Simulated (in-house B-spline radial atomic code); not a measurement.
Ionisation energies with and without relativity, with size and susceptibility from the Dirac run. Dirac energy differences include first-order Breit, QED and recoil terms. NIST's values go from ground level to ground level; the uncertainty of those that are theory runs from under 0.1 % in few-electron ions to several per cent in heavy many-electron ones. Computed with an all-electron radial atomic-structure program (B-spline basis): non-relativistic Hartree-Fock and Dirac-Hartree-Fock, averages of the configuration (point nuclei without relativity, finite nuclei with it).

For ions that NIST doesn't list, the configuration is carried over from the isoelectronic series.

| ion | configuration | configuration after | ionisation non-relativistic (eV) | ionisation Dirac Breit and QED (eV) | tabulated value (eV) | tabulated kind | radius at density 0.001 (bohr) | diamagnetic susceptibility (10⁻⁶ cm³/mol) |
| --- | --- | --- | --- | --- | --- | --- | --- | --- |
| Bh2+ | [Rn] 5f14 6d4 7s1 | [Rn] 5f14 6d4 | 19.69 | 25.18 | 26.7 | semi-empirical | 4.065 | -48.804 |
| Hs2+ | [Rn] 5f14 6d5 7s1 | [Rn] 5f14 6d4 7s1 | - | 26.97 | 29.3 | semi-empirical | 4.009 | -48.974 |
| Mt2+ | [Rn] 5f14 6d5 7s2 | [Rn] 5f14 6d5 7s1 | - | 27.80 | - | - | 4.037 | -50.598 |
| Ds2+ | [Rn] 5f14 6d6 7s2 | [Rn] 5f14 6d5 7s2 | - | 31.72 | - | - | 3.971 | -50.428 |
| Rg2+ | [Rn] 5f14 6d7 7s2 | [Rn] 5f14 6d6 7s2 | 38.44 | 33.27 | - | - | 3.905 | -50.187 |
| Cn2+ | [Rn] 5f14 6d9 7s1 | [Rn] 5f14 6d7 7s2 | - | - | - | - | 3.771 | -48.589 |
| Fl2+ | [Rn] 5f14 6d10 7s2 | [Rn] 5f14 6d10 7s1 | 23.68 | 33.60 | - | - | 3.719 | -49.193 |
| Mc2+ | [Rn] 5f14 6d10 7s2 7p1 | [Rn] 5f14 6d10 7s2 | 20.81 | 22.38 | - | - | 4.016 | -52.682 |
| Lv2+ | [Rn] 5f14 6d10 7s2 7p2 | [Rn] 5f14 6d10 7s2 7p1 | 22.50 | 24.25 | - | - | 4.17 | -55.291 |
| Ts2+ | [Rn] 5f14 6d10 7s2 7p3 | [Rn] 5f14 6d10 7s2 7p2 | 24.19 | 26.16 | - | - | 4.23 | -57.264 |
| Og2+ | [Rn] 5f14 6d10 7s2 7p4 | [Rn] 5f14 6d10 7s2 7p3 | 25.89 | 28.11 | - | - | 4.241 | -58.766 |

Timing: 40 timed runs behind this took 0.12 to 2.4 s of wall time each (median 1.8 s), on one thread (processor not recorded).
